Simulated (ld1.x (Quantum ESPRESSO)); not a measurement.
## Logarithmic derivatives: Se, ultrasoft

ld1.x (Quantum ESPRESSO) 7.5 input, shortened:

```
&input
   title='Se', zed=34., rel=1, dft='PBE', iswitch=3,
   config='[Ar] 3d10 4s1.5 4p4.5'
 /
 &inputp
   pseudotype=3, tm=.true., lloc=-2, rcloc=1.55,
   nlcc=.true., rcore=0.90
 /
6
4S  1  0   1.50   0.00  1.05  1.45  0.0
4S  1  0   0.00   0.95  1.05  1.45  0.0
4P  2  1   4.50   0.00  1.20  1.60  0.0
4P  2  1   0.00  -0.10  1.20  1.60  0.0
3D  3  2  10.00   0.00  0.90  1.10  0.0
3D  3  2   0.00  -3.05  0.90  1.10  0.0
 &test
   configts(1)='3d10 4s1.5 4p4.5'
 /
```

The phase is arctan(r·u′/u) with u = r·R(r), unwrapped; energies in Ry, scanned from -6 to 5 Ry. A pole is an energy at which the radial function vanishes at the test radius. The pseudo phase is shifted by a multiple of π to meet the all-electron one at the reference energy, and phase errors are pseudo minus all-electron; the curves can meet again beyond the range given. Levels narrower than the energy grid can be missing from the lists of poles.

```json
{"channel": "s", "radius (bohr)": "1.74", "reference energy (Ry)": "-1.30", "poles, all-electron": "2.71", "poles, pseudo": "2.69", "unbroken range about the reference energy with phases within 0.05 rad": "the whole range", "phase error 1 Ry above the reference energy (rad)": "+0.000"}
{"channel": "p", "radius (bohr)": "1.74", "reference energy (Ry)": "-0.50", "poles, all-electron": "4.58", "poles, pseudo": "4.44", "unbroken range about the reference energy with phases within 0.05 rad": "the whole range", "phase error 1 Ry above the reference energy (rad)": "-0.000"}
{"channel": "d", "radius (bohr)": "1.74", "reference energy (Ry)": "-3.96", "poles, all-electron": "-3.85", "poles, pseudo": "-3.85", "unbroken range about the reference energy with phases within 0.05 rad": "the whole range", "phase error 1 Ry above the reference energy (rad)": "-0.000"}
```

Phases in the s channel:

| E (Ry) | all-electron | pseudo |
| --- | --- | --- |
| -6.00 | 1.257 | 1.257 |
| -5.48 | 1.230 | 1.230 |
| -4.96 | 1.196 | 1.196 |
| -4.44 | 1.151 | 1.151 |
| -3.92 | 1.087 | 1.087 |
| -3.40 | 0.994 | 0.994 |
| -2.88 | 0.844 | 0.844 |
| -2.36 | 0.579 | 0.579 |
| -1.84 | 0.106 | 0.106 |
| -1.32 | -0.500 | -0.500 |
| -0.80 | -0.933 | -0.933 |
| -0.28 | -1.173 | -1.173 |
| 0.24 | -1.312 | -1.312 |
| 0.76 | -1.401 | -1.401 |
| 1.28 | -1.464 | -1.464 |
| 1.80 | -1.510 | -1.511 |
| 2.32 | -1.547 | -1.548 |
| 2.84 | -1.578 | -1.579 |
| 3.36 | -1.605 | -1.607 |
| 3.88 | -1.630 | -1.633 |
| 4.40 | -1.653 | -1.659 |
| 4.92 | -1.677 | -1.685 |

Run time: the run behind this took 2.1 s of wall time on one thread (processor not recorded).
